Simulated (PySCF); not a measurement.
Compound: cyclo-(H2SnCH2)2, C2H8Sn2.
Bonds: Sn1–C4, Sn1–C8, C4–Sn5, Sn5–C8. Hydrogens: H2, H3 on Sn1; H9, H10 on C4; H6, H7 on Sn5; H11, H12 on C8.

The calculation used PBE0-D3(BJ)/def2-SVP geometry optimisation, gas phase, def2 core potentials past Kr in PySCF 2.14.0.

(1) What internal coordinates does the optimisation give?

Answers

(1) 
| bond | length (Å) |
| --- | --- |
| Sn1–H2 and 3 like bonds | 1.718 |
| Sn1–C4 and 3 like bonds | 2.184 |
| C4–H9 and 3 like bonds | 1.100 |

Bonds in one row agree within 0.01 Å and their mean is given. A selection of angles:
| angle | degrees |
| --- | --- |
| H2–Sn1–H3 | 110.2 |
| H2–Sn1–C4 | 114.0 |
| H3–Sn1–C4 | 114.6 |
| C4–Sn1–C8 | 88.7 |
| Sn1–C4–Sn5 | 91.4 |
| Sn1–C4–H9 | 114.3 |
| H9–C4–H10 | 108.6 |

Dihedral angles: C8–Sn1–C4–Sn5 0° (synperiplanar); C4–Sn1–C8–Sn5 0° (synperiplanar); Sn1–C4–Sn5–C8 0° (synperiplanar); C4–Sn5–C8–Sn1 0° (synperiplanar).

Sn1 (tin bonded to 2 C and 2 H) has angles from 88.7° to 114.6°. The 4 heavy atoms lie in one plane (0.000 Å rms). All 4 C–Sn bonds measure 2.183 to 2.185 Å.

Point group: D2h (every atom within 0.08 Å of its image). Not checked by PBE0-D3(BJ)/def2-SVP frequencies. The numbers are those of one conformer.

The PBE0-D3(BJ)/def2-SVP geometry optimisation behind this (12 atoms in its input) took 2.9 min on one thread of Intel Xeon at 2.5 GHz, with a peak memory of 0.47 GiB. The host was shared with other jobs, which can slow a run.
